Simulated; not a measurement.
Cm III, configuration [Rn] 5f8 (the NIST ground configuration). Method: Dirac Kohn-Sham, BLYP, spin-unpolarised, spherical densities, finite nucleus; open shells fill j = l - 1/2 first; Fermi nuclear charge, rms radius 5.8153 fm; computed with a radial shooting solver on a logarithmic mesh with Libxc functionals.

Spin-orbit splittings of the eigenvalues, e(l+1/2) - e(l-1/2), with zeta = 2 splitting/(2l+1) and mean radii in bohr:

shell	occ.	splitting (eV)	zeta (eV)	<r> j=l-1/2	<r> j=l+1/2
2p	6	4740	3160	0.04254	0.05333
3p	6	1104	736.2	0.1292	0.1486
3d	10	218.5	87.42	0.1278	0.1334
4p	6	294.1	196.1	0.2961	0.3337
4d	10	53.29	21.32	0.3287	0.3397
4f	14	14.39	4.110	0.3250	0.3304
5p	6	73.20	48.80	0.6354	0.7156
5d	10	10.89	4.355	0.7917	0.8198
5f	8	1.303	0.3723	1.263	1.310
6p	6	11.36	7.574	1.522	1.783

Time and hardware: the calculation behind this took 0.26 s of wall time on one thread of Arm Neoverse N1. The host was shared with other jobs, which can slow a run.
